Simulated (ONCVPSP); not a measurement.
# LDA (Perdew-Wang 92) ONCV dataset for Ho, fully relativistic all-electron reference.

```
Element                 : Ho (Z = 67)
Generator               : ONCVPSP 4.0.1
Type                    : optimised norm-conserving Vanderbilt (ONCV)
Functional              : LDA (Perdew-Wang 92)
Relativity              : fully relativistic
Frozen core             : [Kr] 4d10
Valence charge          : 21
Reference configuration : 4f11 5s2 5p6 6s0.5 (charge +1.5)
Partial waves           : 5s+6s: rc 1.75 bohr, ncon 3, nbas 7, qcut 8.4 1/bohr, 2 projectors; 5p: rc 2.00 bohr, ncon 3, nbas 7, qcut 7.5 1/bohr, 2 projectors, debl 2.5 Ha; d scattering state at 0.18 Ha: rc 1.65 bohr, ncon 4, nbas 7, qcut 5.1 1/bohr, 2 projectors, debl 2.6 Ha; 4f: rc 0.95 bohr, ncon 5, nbas 10, qcut 17 1/bohr, 1 projector
Local potential         : polynomial inside 0.70 bohr (lpopt 4, dvloc0 0 Ha)
Core correction         : Teter function, fcfact 4.5, rcfact 1.2
```

Open shells are filled in proportion to 2j + 1.

All-electron outer shells of the reference configuration (LDA (PZ), scalar-relativistic, ld1.x):

| shell | level (eV) | outermost node (bohr) | outermost maximum (bohr) |
| --- | --- | --- | --- |
| 5s | -60.94 | 0.62 | 1.13 |
| 5p | -36.37 | 0.66 | 1.29 |
| 4f | -13.66 | – | 0.53 |
| 6s | -12.04 | 1.53 | 3.07 |

Is a potential produced?

No. ONCVPSP 4.0.1 stopped with "ERROR pspot: first pseudo wave function has node, program will stop": the optimised pseudo-wave of the first projector has a node, so the radial equation cannot be inverted for a potential. It happened in the s channel.

The ONCVPSP run behind this lasted 0.31 s of wall time on one thread (processor not recorded).
